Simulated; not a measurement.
The numbers below are computed, except where a source is named.
A nucleus of charge 93.25 with 92 electrons, configuration [Rn] 5f6. Level of theory: scalar-relativistic Kohn-Sham, PBE, spin-unpolarised, spherical densities, finite nucleus; Fermi nuclear charge, rms radius 5.8948 fm (a radial shooting solver on a logarithmic mesh with Libxc functionals).

Normalised radial functions P(r) = r R(r), r in bohr:

| r | 5p | 6s | 6p |
|---|---|---|---|
| 0.00131 | 0.0087 | 0.0803 | 0.0033 |
| 0.001761 | 0.0139 | 0.0945 | 0.0053 |
| 0.002368 | 0.0222 | 0.1088 | 0.0085 |
| 0.003184 | 0.0351 | 0.1215 | 0.0135 |
| 0.004246 | 0.0545 | 0.1296 | 0.0209 |
| 0.005709 | 0.0845 | 0.1293 | 0.0324 |
| 0.007675 | 0.1283 | 0.1148 | 0.0492 |
| 0.01032 | 0.1886 | 0.0797 | 0.0723 |
| 0.01387 | 0.2647 | 0.0201 | 0.1015 |
| 0.01865 | 0.3463 | -0.0609 | 0.1327 |
| 0.02508 | 0.4062 | -0.1452 | 0.1555 |
| 0.03372 | 0.3950 | -0.1944 | 0.1509 |
| 0.04533 | 0.2521 | -0.1582 | 0.0957 |
| 0.06095 | -0.0466 | -0.0106 | -0.0193 |
| 0.08194 | -0.4066 | 0.1890 | -0.1569 |
| 0.1102 | -0.5701 | 0.2722 | -0.2167 |
| 0.1469 | -0.2804 | 0.0922 | -0.1005 |
| 0.1976 | 0.3946 | -0.2579 | 0.1599 |
| 0.2656 | 0.8187 | -0.3615 | 0.3057 |
| 0.3571 | 0.3584 | 0.0362 | 0.0919 |
| 0.4801 | -0.7166 | 0.5131 | -0.3216 |
| 0.6455 | -1.3922 | 0.3745 | -0.4292 |
| 0.8678 | -1.1622 | -0.3641 | 0.0050 |
| 1.167 | -0.5433 | -0.9461 | 0.6060 |
| 1.569 | -0.1438 | -0.9102 | 0.8723 |
| 2.109 | -0.0199 | -0.5100 | 0.7105 |
| 2.836 | -0.0012 | -0.1735 | 0.3793 |
| 3.812 | 0.0000 | -0.0339 | 0.1326 |
| 5.126 | 0.0000 | -0.0033 | 0.0279 |

5p: eigenvalue -219.80 eV, 3 radial nodes at r = 0.0586, 0.168, 0.397 bohr, <r> = 0.732 bohr, 90 % of the charge inside 1.04 bohr. 6s: eigenvalue -52.524 eV, 5 radial nodes at r = 0.0150, 0.0619, 0.159, 0.350, 0.760 bohr, <r> = 1.45 bohr, 90 % of the charge inside 2.07 bohr. 6p: eigenvalue -27.481 eV, 4 radial nodes at r = 0.0584, 0.166, 0.382, 0.866 bohr, <r> = 1.82 bohr, 90 % of the charge inside 2.65 bohr.

The calculation behind this took 0.21 s on one thread (processor not recorded).
